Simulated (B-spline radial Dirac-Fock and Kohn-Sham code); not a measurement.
# Auger decay of the 4f5/2 hole in Cm⁺

System: the Cm⁺ ion in the configuration 1s2 2s2 2p6 3s2 3p6 3d10 4s2 4p6 4d10 4f14 5s2 5p6 5d10 5f6 6s2 6p6 7s2 7p1 (an excited configuration).

Input of the calculation (task.json; shells as n, l, electrons):

```json
{"items": [{
  "Z": 96,
  "q": 1,
  "cfg": [[1, 0, 2], [2, 0, 2], [2, 1, 6], [3, 0, 2], [3, 1, 6], [3, 2, 10], [4, 0, 2], [4, 1, 6], [4, 2, 10], [4, 3, 14], [5, 0, 2], [5, 1, 6], [5, 2, 10], [5, 3, 6], [6, 0, 2], [6, 1, 6], [7, 0, 2], [7, 1, 1]],
  "A": 247,
  "rrms": 5.8153,
  "do": ["binding", "quiet", "decay"],
  "holes": ["K", "L1", "L2", "L3", "M1", "M2", "M3", "M4", "M5", "N1", "N2", "N3", "N4", "N5", "N6", "N7"]
}]}
```

Command: `python xray_run.py task.json out`

Model: one-electron (LDA, Dirac) transition rates at Dirac-Fock energies. Program: an atomic code on a B-spline grid. Kinetic energies are configuration averages from the vacuum level; the two-hole energies are estimated from single-hole states.

| transition | kinetic energy (eV) | width (meV) | share (%) |
| --- | --- | --- | --- |
| N6-O1O6 | 55.34 | 32.0 | 7.2 |
| N6-O3O4 | 72.62 | 37.9 | 8.5 |
| N6-O3O5 | 85.19 | 30.2 | 6.8 |
| N6-O2O6 | 131.0 | 31.2 | 7.0 |
| N6-O4O5 | 197.3 | 11.0 | 2.5 |
| N6-O3O6 | 203.6 | 49.0 | 11.0 |
| N6-O4O6 | 317.9 | 44.4 | 9.9 |
| N6-O5O6 | 328.3 | 65.4 | 14.6 |
| N6-O6O6 | 447.0 | 13.9 | 3.1 |
| N6-O6O7 | 448.4 | 22.9 | 5.1 |

The listed channels hold 76 % of the non-radiative rate. Summed by principal shells, of 0.447 eV in all: NOO 86.0 %, NOP 13.0 %, NOQ 0.8 %.
